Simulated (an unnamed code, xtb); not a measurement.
# Two structures of C5H9BO2

Structure X: a singlet given by its coordinates. Structure Y: `B[C@@]1(C=O)CCCO1`, a singlet. Both are isolated molecules in the gas phase, relaxed with B3LYP/def2-SVP; the shapes shown needn't be the lowest conformers.

X (Å):

```tsv
atom	x (Å)	y (Å)	z (Å)
C	1.6146	-1.6274	0.0440
C	2.0302	-2.3686	1.3346
C	2.5619	-1.2457	2.2263
C	1.2190	-0.2535	0.6213
C	-0.2827	-0.3164	0.7108
B	0.2762	-2.1567	-0.7288
O	1.7500	-0.1005	1.9295
O	-0.8403	-1.2198	0.0884
H	0.1495	-1.7820	-1.8820
H	-0.0821	-3.3011	-0.5322
H	2.4797	-1.5181	-0.6277
H	1.1572	-2.8487	1.8094
H	2.7755	-3.1565	1.1505
H	3.6204	-1.0163	1.9957
H	2.4793	-1.4459	3.3058
H	1.5005	0.6038	-0.0249
H	-0.8858	0.3838	1.3159
```

Close contacts (Å): C1–C2 1.55, C1–C4 1.54, C1–B6 1.63, C2–C3 1.53, C3–O7 1.43, C4–C5 1.51, C4–O7 1.42, C5–O8 1.23, B6–O8 1.67, C1–H11 1.10, C2–H12 1.10, C2–H13 1.10, C3–H14 1.11, C3–H15 1.10, C4–H16 1.11, C5–H17 1.10, B6–H9 1.22, B6–H10 1.22.

Y (Å):

```yaml
atoms:
  - { symbol: C, position_ang: [0.0184, 0.5877, 1.0148] }
  - { symbol: C, position_ang: [1.5296, 0.6955, 1.0505] }
  - { symbol: C, position_ang: [-0.6367, 1.6928, 0.1029] }
  - { symbol: C, position_ang: [-1.2204, 2.6635, 1.1405] }
  - { symbol: C, position_ang: [-1.5320, 1.7376, 2.3188] }
  - { symbol: B, position_ang: [-0.5729, -0.6357, 0.2421] }
  - { symbol: O, position_ang: [2.2246, 0.9387, 0.0966] }
  - { symbol: O, position_ang: [-0.4741, 0.7955, 2.3457] }
  - { symbol: H, position_ang: [-0.0464, -1.0097, -0.7732] }
  - { symbol: H, position_ang: [-1.6157, -1.1089, 0.6157] }
  - { symbol: H, position_ang: [1.9544, 0.5164, 2.0718] }
  - { symbol: H, position_ang: [0.1231, 2.1144, -0.5692] }
  - { symbol: H, position_ang: [-1.4426, 1.2803, -0.5377] }
  - { symbol: H, position_ang: [-0.4535, 3.3999, 1.4294] }
  - { symbol: H, position_ang: [-2.1025, 3.2094, 0.7745] }
  - { symbol: H, position_ang: [-2.5064, 1.2302, 2.1661] }
  - { symbol: H, position_ang: [-1.5661, 2.2522, 3.2916] }
```

Q: Estimate which is lower in electronic energy at CCSD(T)/def2-SVP + ΔMP2/def2-TZVPP, and by roughly how much.

A: The CCSD(T)/def2-SVP + ΔMP2/def2-TZVPP calculation puts structure X lower, by 0.607 eV.

The same difference at several levels:

| level | geometry | E(Y) − E(X) (eV) | departure from the last row (eV) | job, with rough time for the two |
| --- | --- | --- | --- | --- |
| GFN2-xTB | GFN2-xTB | +0.831 | +0.224 | optimisation |
| HF/STO-3G | GFN2-xTB | +1.511 | +0.904 | single point, 0.56 s |
| r2SCAN-D4/def2-SVP | GFN2-xTB | +0.707 | +0.101 | single point, 4.2 s |
| B3LYP/def2-SVP | B3LYP/def2-SVP | +0.566 | −0.041 | optimisation, 2.4 min |
| HF/def2-SVP | B3LYP/def2-SVP | +0.375 | −0.232 | part of the CCSD(T) run |
| MP2/def2-SVP | B3LYP/def2-SVP | +0.588 | −0.019 | part of the CCSD(T) run |
| CCSD(T)/def2-SVP | B3LYP/def2-SVP | +0.602 | −0.005 | single point |
| CCSD(T)/def2-SVP + ΔMP2/def2-TZVPP | B3LYP/def2-SVP | +0.607 |  | single point, 98 s |

The levels shown agree on the order. The largest departure from CCSD(T)/def2-SVP + ΔMP2/def2-TZVPP is that of HF/STO-3G, 0.904 eV. The last row adds to CCSD(T) the change of the MP2 difference between the two basis sets, here +0.005 eV.

With thermal terms from frequencies at re-optimised GFN2-xTB minima (ideal gas, soft modes damped towards free rotors, one conformer each, 298.15 K, 1 atm): on the last row, ΔE + ΔZPE = +0.526, ΔH = +0.573, ΔG = +0.470 eV.

The correlated steps freeze 8 core orbitals. Mirror images aren't counted in ΔG. Programs: unnamed code, xtb 6.7.1; the last row on 2 threads of Intel(R) Xeon(R) 6975P-C (Granite Rapids) on a shared host.

Wall times with 17 atoms in the input: unnamed code (10 runs), 0.26 s to 1.8 min each. They ran on 2 threads of Intel Xeon 6975P-C (Granite Rapids). The times give a sense of scale. The machines were shared, so the times are rough. The unnamed code was a development build.
